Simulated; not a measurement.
Isoelectronic series with 44 electrons, all held in the configuration [Kr] 4d8, which need not be the ground one along the series. All-electron calculation, scalar-relativistic Kohn-Sham, PBEsol, spin-polarised, spherical densities, point nucleus; open shells are filled with parallel spins first (spin-orbit coupling, left out, can overturn this in heavy ions). Program: a radial shooting solver on a logarithmic mesh with Libxc functionals. Total energies (hartree) and orbital eigenvalues (eV) (* marks an orbital that is empty in some or all of the ions):

| ion | E (hartree) | 5s up* | 4d down | 4d up | 4p down |
|---|---|---|---|---|---|
| Ba12+ | -8087.9131 | -195.0322 | -283.9944 | -286.5572 | -378.2199 |
| Gd20+ | -11114.8699 | -427.1058 | -624.4551 | -627.8118 | -759.4702 |
| Hf28+ | -14699.1432 | -740.6945 | -1078.656 | -1082.787 | -1260.582 |
| Hg36+ | -18881.9507 | -1139.376 | -1645.975 | -1650.877 | -1883.461 |
| Ra44+ | -23718.9909 | -1629.091 | -2326.904 | -2332.579 | -2631.549 |
| Cm52+ | -29287.7865 | -2218.616 | -3122.484 | -3128.939 | -3509.353 |
| Rf60+ | -35701.9602 | -2921.007 | -4034.085 | -4041.335 | -4522.338 |
| Cn68+ | -43142.2994 | -3756.846 | -5063.269 | -5071.332 | -5676.873 |

Cost: 8 timed runs behind this took 0.22 to 0.29 s of wall time each (median 0.26 s), on one thread (processor not recorded).
